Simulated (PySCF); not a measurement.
cis-Ru(SiH3)2(CO)4, C4H6O4RuSi2 (singlet state).
Geometry (PBE0-D3(BJ)/def2-SVP, Å), atoms numbered from 1 in this order:
```
atom  x, y, z in Å
Ru1   -0.527    0.003   -0.531
Si2   -0.399   -0.013    1.969
H3     0.160   -1.301    2.490
H4    -1.745    0.164    2.602
H5     0.477    1.083    2.493
C6    -0.347    0.014   -2.465
O7    -0.220    0.022   -3.596
Si8    1.971    0.006   -0.360
H9     2.486    1.256    0.281
H10    2.626   -0.097   -1.704
H11    2.476   -1.142    0.459
C12   -2.463    0.001   -0.380
O13   -3.596   -0.001   -0.266
C14   -0.314    1.905   -0.301
O15   -0.162    3.021   -0.133
C16   -0.307   -1.902   -0.325
O17   -0.144   -3.019   -0.174
```

Computed, not measured: PBE0-D3(BJ)/def2-SVP geometry optimisation, gas phase, def2 core potentials past Kr in PySCF 2.14.0.

**Question.** Which atoms are bound to Ru1, and at what distances?

**Answer.** 6 atoms: C14 1.928 Å, C16 1.928 Å, C6 1.942 Å, C12 1.942 Å, Si8 2.504 Å, Si2 2.504 Å. The nearest atom not counted as bound is O15, at 3.07 Å (others tie with it).

**Question.** List the angles at Ru1.

**Answer.** 
| angle | degrees | distance of the outer atoms (Å) |
| --- | --- | --- |
| Si2–Ru1–C6 | 171.8 | 4.43 |
| Si8–Ru1–C12 | 171.6 | 4.43 |
| C14–Ru1–C16 | 161.7 | 3.81 |
| C6–Ru1–C12 | 99.8 | 2.97 |
| C12–Ru1–C16 | 96.0 | 2.88 |
| C6–Ru1–C14 | 95.9 | 2.87 |
| C6–Ru1–C16 | 95.8 | 2.87 |
| C12–Ru1–C14 | 95.8 | 2.87 |
| C6–Ru1–Si8 | 88.6 | 3.13 |
| Si2–Ru1–C12 | 88.5 | 3.13 |
| Si2–Ru1–C16 | 83.2 | 2.97 |
| Si2–Ru1–C14 | 83.2 | 2.97 |
| Si8–Ru1–C14 | 83.1 | 2.97 |
| Si2–Ru1–Si8 | 83.1 | 3.32 |
| Si8–Ru1–C16 | 83.1 | 2.97 |

**Question.** What is the shape at Ru1?

**Answer.** Distorted octahedral: the three widest angles are 171.8°, 171.6° and 161.7°, the others run from 83.1° to 99.8°. The Ru–C distances aren't all alike: 1.928 to 1.942 Å.

**Question.** What are the other bond lengths?

**Answer.** C6–O7, C12–O13 1.138 Å; C14–O15, C16–O17 1.139 Å. (A selection.)

**Question.** Give some angles away from the centre.

**Answer.** Ru1–C6–O7 178.9°, Ru1–C14–O15 177.9°.

Point group: near C2v, missed by 0.36 Å at most; the miss may be what the optimiser left on a soft mode (C2 holds within 0.08 Å). Charge 0, singlet. No frequency check.

Time and hardware: the PBE0-D3(BJ)/def2-SVP geometry optimisation behind this (17 atoms in its input) took 6.9 min (wall time) on one thread of Arm Neoverse V1, with a peak memory of 1.3 GiB. The host was shared with other jobs, which can slow a run.
